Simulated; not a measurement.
Results of a calculation; reference values are marked as such.
Polarisability of neutral bohrium, [Rn] 5f14 6d5 7s2, at imaginary frequency. Level of theory: scalar-relativistic Kohn-Sham, LB94 model potential, spin-unpolarised, spherical densities, finite nucleus; Fermi nuclear charge, rms radius 5.97 fm (estimated from 0.836 A^(1/3) + 0.57 fm) (a radial shooting solver on a logarithmic mesh with Libxc functionals). Response by self-consistent Sternheimer equations with the Hartree and adiabatic LDA kernel, the relativistic mass of each level held fixed and spin-orbit coupling left out.

w (hartree)  alpha1(iw) (bohr^3)
0.00266                    44.13
0.0143                     44.02
0.0360                     43.44
0.0697                     41.73
0.118                      38.18
0.186                      32.63
0.280                      25.84
0.413                      19.03
0.605                      13.15
0.892                      8.569
1.35                       5.251
2.12                       2.969
3.59                       1.481
6.94                      0.5805
17.5                      0.1317

Static values: alpha1 = 44.13 bohr^3 (6.539 angstrom^3; uncoupled 91.51). C6 = 538.9, triple-dipole C9 = 16230 atomic units. One-pole (London) frequency 4 C6 / (3 alpha1^2) = 0.369 hartree, against 0.335 for minus the highest occupied eigenvalue. Recommended static value: 38 bohr^3 (Schwerdtfeger and Nagle, 2023 table).

Beside tabulated values, note that spin-unpolarised runs miss the spin-polarisation part of the exchange energy of open shells.

The run behind this took 4.8 s of wall time on one thread (processor not recorded).
